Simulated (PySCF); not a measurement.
disilicon carbide (CSi2), SMILES [Si]=C=[Si] (connectivity only; charge and spin as stated), neutral, multiplicity 1. Heavy atoms are numbered as in [Si:1]=[C:2]=[Si:3].

Geometry optimised at r2SCAN-D4/def2-TZVP. A frequency run showed that this geometry is not a minimum.

All values below come from PySCF with M06-2X/def2-TZVPD.

Mulliken values depend strongly on the basis, most of all with diffuse functions as here. ESP charges are fitted to the potential on shells at 1.4 to 2.0 van der Waals radii. Atomic charges (e), one atom of each kind:

```
atom  IAO  Mulliken  meta-Löwdin  ESP fit
----  ---  --------  -----------  -------
Si1   [?]     -0.07         0.36     0.10
C2    [?]      0.14        -0.72    -0.21
```

**Question.** What belongs in the gaps? (The exact figures need the calculation; the answer reports its results.)

**Answer.** 
- Si1, IAO: 0.45
- C2, IAO: -0.89
